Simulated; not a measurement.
`C[SiH2][SiH2]O` + `O=CO[SiH3]` → `O=CO[SiH2][SiH2]O` + `C[SiH3]`  (redistribution)

Gas-phase electronic energies from the program, PBE0-D4/def2-TZVP geometries. CCSD(T)/CBS adds triple-zeta CCSD(T) − MP2 to the extrapolated MP2 energy (def2 sets, frozen cores). This one scheme is used for every species. DFT in def2-TZVPP. B3LYP here is the variant with VWN-RPA as its local correlation; programs differ in this. Each species was taken in one conformer, which may not be the lowest.

```tsv
level	ΔE (kcal/mol)	difference from CCSD(T)/CBS
r2SCAN-D4	-4.1	-0.6
PBE0-D4	-4.0	-0.5
B3LYP-D4	-4.3	-0.8
ωB97M-V	-4.0	-0.5
B2PLYP	-3.3	0.2
PBE	-3.6	-0.1
r2SCAN	-4.0	-0.5
PBE0	-3.4	0.1
B3LYP	-3.2	0.3
MP2/def2-TZVPP	-3.0	0.5
SCS-MP2/def2-TZVPP	-2.7	0.8
CCSD(T)/def2-TZVPP	-3.3	0.2
HF/def2-QZVPP	-2.4	1.1
SCS-MP2/def2-QZVPP	-2.8	0.7
HF/CBS(def2)	-2.4	1.1
MP2/CBS(def2)	-3.2	0.3
CCSD(T)/CBS	-3.5	0
```

Largest T1 diagnostic among the species: 0.016.

The D4 term adds −1.0 kcal/mol with B3LYP and −0.6 kcal/mol with PBE0; it sums over pairs of atoms, weighted by their polarisabilities, and B3LYP, whose exchange is more repulsive, gets the larger term.

CCSD(T)/CBS has its own doubt, a few kJ/mol and more with outer-core shells, so smaller differences from it don't rank the levels.

Wall-clock times of runs on species here (8 to 12 atoms): PBE0-D4/def2-TZVPP single point (4 runs), 0.7 to 2.9 s each on 2 to 4 threads, plus one NVIDIA H100 GPU for one of the runs; PBE0-D4/def2-TZVP vibrational analysis (3 runs), 18 s to 2.2 min each on 2 to 4 threads. They ran on various AMD EPYC and Arm Neoverse processors. The hosts and some GPUs were shared with other jobs. The program was a development build.
